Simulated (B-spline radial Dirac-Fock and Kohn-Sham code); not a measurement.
**X-ray form factors of nobelium in several charge states**

Method: relativistic Hartree-Fock (Dirac-Fock) wave functions, averaged over the configuration. Computed with a radial atomic solver.

Configurations: No⁶¹⁺ [Kr] 4d5; No⁶⁵⁺ [Kr] 4d1; No⁶⁶⁺ [Ar] 3d10 4s2 4p6. The first column is f₀ of No⁶¹⁺, the others are differences from it.

```tsv
s (Å⁻¹)	No⁶¹⁺	Δ No⁶⁵⁺	Δ No⁶⁶⁺
0	41.000	-4.000	-5.000
0.05	40.975	-3.994	-4.992
0.1	40.899	-3.974	-4.968
0.15	40.773	-3.942	-4.928
0.2	40.597	-3.898	-4.873
0.25	40.374	-3.841	-4.803
0.3	40.104	-3.773	-4.718
0.35	39.788	-3.693	-4.620
0.4	39.429	-3.604	-4.509
0.45	39.029	-3.504	-4.386
0.5	38.590	-3.396	-4.251
0.6	37.605	-3.156	-3.953
0.7	36.496	-2.890	-3.624
0.8	35.287	-2.608	-3.273
0.9	34.003	-2.315	-2.909
1	32.667	-2.021	-2.543
1.1	31.304	-1.731	-2.182
1.2	29.934	-1.453	-1.835
1.4	27.253	-0.950	-1.206
1.6	24.749	-0.542	-0.694
```
